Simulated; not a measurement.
Start from `NB(O)O` and change one atom or group to get `N#CB(N)O`.

PBE0-D4/def2-TZVP geometries, multiplicity 1. Each molecule was computed in one conformer, which needn't be the lowest.

```
                                                                                  property  `NB(O)O`
ideal-gas entropy at 298 K and 1 bar (rigid rotor, harmonic PBE0-D4/def2-TZVP) / J/(mol·K)       290
                                                     HOMO energy (ωB97M-V/def2-TZVPP) / eV    -10.01
                                                        LUMO energy (PBE0/def2-TZVPP) / eV      0.57
                                                       LUMO energy (B3LYP/def2-TZVPP) / eV      0.18
                                                       HOMO–LUMO gap (PBE/def2-TZVPP) / eV      5.82
                                                      HOMO–LUMO gap (PBE0/def2-TZVPP) / eV      8.17
```

(1) What does the change do to each property? (An estimate is asked.)

Results:

(1) The calculation gave: 
| property | `N#CB(N)O` | shift |
| --- | --- | --- |
| ideal-gas entropy at 298 K and 1 bar (rigid rotor, harmonic PBE0-D4/def2-TZVP) / J/(mol·K) | 306 | 16 |
| HOMO energy (ωB97M-V/def2-TZVPP) / eV | -10.96 | -0.95 |
| LUMO energy (PBE0/def2-TZVPP) / eV | -0.75 | -1.32 |
| LUMO energy (B3LYP/def2-TZVPP) / eV | -0.98 | -1.16 |
| HOMO–LUMO gap (PBE/def2-TZVPP) / eV | 5.41 | -0.41 |
| HOMO–LUMO gap (PBE0/def2-TZVPP) / eV | 7.84 | -0.33 |

With PBE0 the HOMO falls by 1.00 eV and the LUMO falls by 1.32 eV, so the gap narrows by about 0.32 eV. PBE moves the HOMO by -1.06 eV and ωB97M-V by -0.95 eV.

B3LYP here is the variant with VWN-RPA as its local correlation; programs differ in this.

Positive LUMOs are unbound, so they and the gaps depend on the basis.

Wall-clock times of runs on species here (8 atoms): PBE0-D4/def2-TZVPP single point (2 runs), 2.5 to 2.7 s each; B97M-V/def2-TZVPP single point (2 runs), 6.5 to 7.5 s each; wB97M-V/def2-TZVPP single point (2 runs), 9 to 10 s each; PBE0-D4/def2-TZVP relaxation (2 runs), 25 to 26 s each; PBE0-D4/def2-TZVP vibrational analysis (2 runs), 1.7 to 2.7 min each. They ran on 2 threads of Arm Neoverse V1 (where recorded). Some hosts were shared, so the times are rough. The program was a development build.
